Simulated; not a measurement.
Values are calculated unless marked as measured or tabulated.
Species: Ra3+. Configuration: [Hg] 6p5 (the NIST ground configuration).

Level of theory: Dirac Kohn-Sham, RPBE, spin-unpolarised, spherical densities, finite nucleus; open shells are shared between the two j in proportion to 2j + 1; Fermi nuclear charge, rms radius 5.7211 fm (a radial shooting solver on a logarithmic mesh with Libxc functionals).

Energy parts (eV):
| part | energy |
|---|---|
| total | -681306.44 |
| kinetic | 815232.41 |
| electron-nucleus | -1739572.44 |
| Hartree | 255046.61 |
| exchange-correlation | -12013.03 |

Orbitals (lengths in bohr, moments of r in powers of bohr; <r^-3> diverges for s and p1/2):
| orbital | occ. | eigenvalue (eV) | <r^2> | <r^-3> |
|---|---|---|---|---|
| 1s1/2 | 2 | -103928.1 | 0.0002964 | - |
| 2s1/2 | 2 | -19101.87 | 0.004399 | - |
| 2p1/2 | 2 | -18405.73 | 0.003056 | - |
| 2p3/2 | 4 | -15330.97 | 0.004227 | 30080 |
| 3s1/2 | 2 | -4756.001 | 0.02844 | - |
| 3p1/2 | 2 | -4437.113 | 0.02565 | - |
| 3p3/2 | 4 | -3737.211 | 0.03185 | 7319 |
| 3d3/2 | 4 | -3219.353 | 0.02404 | 1296 |
| 3d5/2 | 6 | -3074.189 | 0.02571 | 1022 |
| 4s1/2 | 2 | -1185.130 | 0.1335 | - |
| 4p1/2 | 2 | -1042.928 | 0.1340 | - |
| 4p3/2 | 4 | -864.7726 | 0.1628 | 1879 |
| 4d3/2 | 4 | -634.6865 | 0.1647 | 308.2 |
| 4d5/2 | 6 | -601.5824 | 0.1741 | 237.0 |
| 4f5/2 | 6 | -300.4516 | 0.1748 | 56.31 |
| 4f7/2 | 8 | -292.2200 | 0.1798 | 52.98 |
| 5s1/2 | 2 | -265.5355 | 0.6001 | - |
| 5p1/2 | 2 | -212.5998 | 0.6627 | - |
| 5p3/2 | 4 | -173.5400 | 0.8092 | 409.4 |
| 5d3/2 | 4 | -96.4709 | 1.086 | 52.83 |
| 5d5/2 | 6 | -90.9010 | 1.155 | 40.03 |
| 6s1/2 | 2 | -58.0266 | 3.033 | - |
| 6p1/2 | 1.66667 | -43.5268 | 3.824 | - |
| 6p3/2 | 3.33333 | -37.2928 | 4.728 | 64.46 |

The highest occupied level is 6p3/2 at -37.293 eV. The density falls to 0.001 e/bohr^3 at r = 3.74 bohr. Summed over all electrons, <r^2> = 51.13 bohr^2, which gives a Langevin (diamagnetic) susceptibility term of -40.5 x 10^-6 cm^3/mol.

Timing: the calculation behind this took 0.17 s on one thread (processor not recorded).
